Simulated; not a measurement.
Results of a calculation; reference values are marked as such.
Q: Ionisation ladder of thorium, from Th XXIII to Th XLIV. Each ion is in the ground configuration listed by NIST, and IE = E(next ion) - E(this ion). Level of theory: scalar-relativistic Kohn-Sham, PBEsol, spin-polarised, spherical densities, finite nucleus; open shells are filled with parallel spins first (spin-orbit coupling, left out, can overturn this in heavy ions); Fermi nuclear charge, rms radius 5.7848 fm (a radial shooting solver on a logarithmic mesh with Libxc functionals).

species              configuration  IE, Delta-SCF (eV)  <r> HOMO (bohr)
Th XXIII                 [Xe] 4f14              648.04            0.724
Th XXIV     [Kr] 4d10 4f14 5s2 5p5              678.28            0.718
Th XXV      [Kr] 4d10 4f14 5s2 5p4              708.39            0.712
Th XXVI     [Kr] 4d10 4f14 5s2 5p3              746.44            0.707
Th XXVII    [Kr] 4d10 4f14 5s2 5p2              777.70            0.702
Th XXVIII   [Kr] 4d10 4f14 5s2 5p1              808.79            0.696
Th XXIX         [Kr] 4d10 4f14 5s2                   ?            0.640
Th XXX          [Kr] 4d10 4f14 5s1              988.81            0.636
Th XXXI             [Kr] 4d10 4f14                   ?            0.353
Th XXXII            [Kr] 4d10 4f13              1217.7            0.349
Th XXXIII           [Kr] 4d10 4f12                   ?            0.345
Th XXXIV            [Kr] 4d10 4f11              1340.7            0.341
Th XXXV             [Kr] 4d10 4f10              1403.7            0.338
Th XXXVI             [Kr] 4d10 4f9              1467.6            0.334
Th XXXVII            [Kr] 4d10 4f8              1532.5            0.331
Th XXXVIII           [Kr] 4d10 4f7              1614.4            0.326
Th XXXIX             [Kr] 4d10 4f6                   ?            0.323
Th XL                [Kr] 4d10 4f5              1751.0            0.320
Th XLI               [Kr] 4d10 4f4              1820.7            0.317
Th XLII              [Kr] 4d10 4f3              1891.3            0.314
Th XLIII             [Kr] 4d10 4f2              1962.8            0.311
Th XLIV              [Kr] 4d10 4f1              2035.2            0.308

Estimate the withheld Delta-SCF values.

A: Th XXIX: 951.74 eV (NIST 970); Th XXXI: 1157.7 eV (NIST 1090); Th XXXIII: 1278.7 eV (NIST 1240); Th XXXIX: 1682.2 eV (NIST 1680).

Cost: 23 timed runs behind this needed 0.17 to 0.25 s of wall time each (median 0.2 s), on one thread (processor not recorded).
